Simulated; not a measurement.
Ideal-gas functions of ClH4InO2Si, SMILES `[OH][In]([Cl])[O][SiH3]` at 500 K and 1 bar, from a frequency run at PBE0-D4/def2-TZVP.

Molar mass 214.39 g/mol, point group Cs (symmetry number 1), electronic degeneracy 1, moments of inertia 138.792, 510.309, 643.18 u Å². Harmonic wavenumbers (cm⁻¹, unscaled): 46, 55, 55, 98, 129, 137, 318, 382, 467, 622, 717, 736, 855, 951, 958, 988, 994, 2161, 2220, 2221, 3866.

Use S(trans) = R[1.5 ln M + 2.5 ln T − 1.1517]; rotational temperatures θ = 24.2544 K / I; S(rot) = R[ln(√π/σ · √(T³/θAθBθC)) + 1.5]; for each mode x = 1.438777 ν̃/T, S = R[x/(eˣ − 1) − ln(1 − e⁻ˣ)] and H = RT x/(eˣ − 1); 1 cm⁻¹ = 0.0119627 kJ/mol; R = 8.31446 J/(mol·K).

Q: By hand: the entropy, in J/(mol·K).

A: Translation 186.5. Rotation: θ = 0.1748, 0.0475, 0.0377 K, giving 128.3. Vibration, mode by mode: 25.13, 23.65, 23.65, 18.87, 16.60, 16.11, 9.34, 7.93, 6.46, 4.50, 3.63, 3.47, 2.65, 2.13, 2.10, 1.96, 1.93, 0.12, 0.10, 0.10, 0.00, in all 170.4. Electronic 0.0. Sum 485.2 J/(mol·K).

Q: By hand: H − E and G − E in kJ/mol, counted from the electronic energy.

A: Zero-point energy ½ × 18976 × 0.0119627 = 113.5; thermal vibration 36.8; translation, rotation and pV give 4 RT = 16.6. H − E = 166.9 kJ/mol, and G − E = 166.9 − 500 × 485.2/1000 = -75.7 kJ/mol.

Vibration gives 35 % of the entropy, 124.0 J/(mol·K) of it from the modes under 150 cm⁻¹: soft modes count most, and the harmonic formula is weakest for them. The sum counts one conformer and one mirror image; others add a mixing term.

Wall times of runs on this molecule (9 atoms): PBE0-D4/def2-TZVP relaxation, 3.7 min; PBE0-D4/def2-TZVP vibrational analysis, 4.5 min. They ran on 4 threads of Arm Neoverse N1. The hosts were shared, and the program was a development build.
